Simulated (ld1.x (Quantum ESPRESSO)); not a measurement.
## Plane-wave convergence, TM potential for caesium

ld1.x (Quantum ESPRESSO) 7.5 input, shortened:

```
&input
   title='Cs', zed=55., rel=2, dft='PBE', iswitch=3,
   config='[Xe] 5d0 6s1 6p0', rel_dist='average'
 /
 &inputp
   pseudotype=2, tm=.true., lloc=-1, rcloc=2.10,
   nlcc=.true., rcore=2.12
 /
3
5S  1  0   2.00   0.00  1.80  1.80  0.0
5P  2  1   6.00   0.00  3.30  3.30  0.0
5D  3  2   0.00   0.00  3.95  3.95  0.0
 &test
   configts(1)='5s2 5p6 5d0 6s1 6p0'
 /
```

Open shells are filled in proportion to 2j + 1 (rel_dist='average').

Occupied shells without a wave of their own: 6s. They enter only through the test configuration that unscreens the potential, and ld1.x also counts them in the model core charge.

The pseudo-atom Hamiltonian at the reference potential is diagonalised in spherical Bessel functions j_l(qr) that vanish at 20 bohr, with q² up to the cutoff. All-electron valence levels (Ry): 5s -1.9622, 6s -0.1533, 5p1/2 -1.0761, 6p1/2 -0.0578, 5p3/2 -0.9564, 6p3/2 -0.0528, 5d3/2 -0.0299, 5d5/2 -0.0272.

Question: How do the lowest levels (Ry) of each channel move with the cutoff, and are there ghosts?

Answer:

```tsv
cutoff (Ry)	s #1	s #2	s #3	p1/2 #1	p1/2 #2	p3/2 #1	p3/2 #2	d3/2 #1	d5/2 #1	d5/2 #2	f #1	Σ f·Δε (mRy)
8	-1.8242	-0.1450	0.0124	-1.0735	-0.0574	-0.9553	-0.0524	-0.0285	-0.0258	0.0549	0.0751	294.3
12	-1.9194	-0.1510	0.0104	-1.0759	-0.0579	-0.9561	-0.0527	-0.0288	-0.0261	0.0547	0.0750	90.2
15	-1.9400	-0.1524	0.0099	-1.0759	-0.0580	-0.9562	-0.0527	-0.0288	-0.0261	0.0547	0.0750	47.1
21	-1.9484	-0.1529	0.0098	-1.0760	-0.0580	-0.9562	-0.0527	-0.0288	-0.0261	0.0547	0.0750	29.5
25	-1.9493	-0.1531	0.0097	-1.0760	-0.0580	-0.9562	-0.0527	-0.0288	-0.0261	0.0547	0.0750	27.5
35	-1.9583	-0.1543	0.0092	-1.0760	-0.0580	-0.9562	-0.0527	-0.0288	-0.0261	0.0547	0.0750	8.2
45	-1.9614	-0.1548	0.0091	-1.0760	-0.0580	-0.9562	-0.0527	-0.0288	-0.0261	0.0547	0.0750	1.6
50	-1.9615	-0.1548	0.0091	-1.0760	-0.0580	-0.9562	-0.0527	-0.0288	-0.0261	0.0547	0.0750	1.4
60	-1.9617	-0.1548	0.0091	-1.0760	-0.0580	-0.9562	-0.0527	-0.0288	-0.0261	0.0547	0.0750	1.1
70	-1.9620	-0.1548	0.0091	-1.0760	-0.0580	-0.9562	-0.0527	-0.0288	-0.0261	0.0547	0.0750	0.4
90	-1.9621	-0.1549	0.0090	-1.0760	-0.0580	-0.9562	-0.0527	-0.0288	-0.0261	0.0547	0.0750	0.1
400	-1.9622	-0.1549	0.0090	-1.0760	-0.0580	-0.9562	-0.0527	-0.0288	-0.0261	0.0547	0.0750	0.0
```

Result: no extra level below or beside the all-electron valence levels (s, p1/2, p3/2, d3/2, d5/2, f tested); 10 mRy is reached at 35 Ry and 1 mRy at 70 Ry.

ld1.x takes every shell without a wave as core, so the model core holds the 6s electrons as well and exchange and correlation see them twice. This cancels in the reference configuration, but the file is broken for other ones, and its errors say nothing about a proper core correction.

Timing: the run behind this took 2.7 s on one thread (processor not recorded).
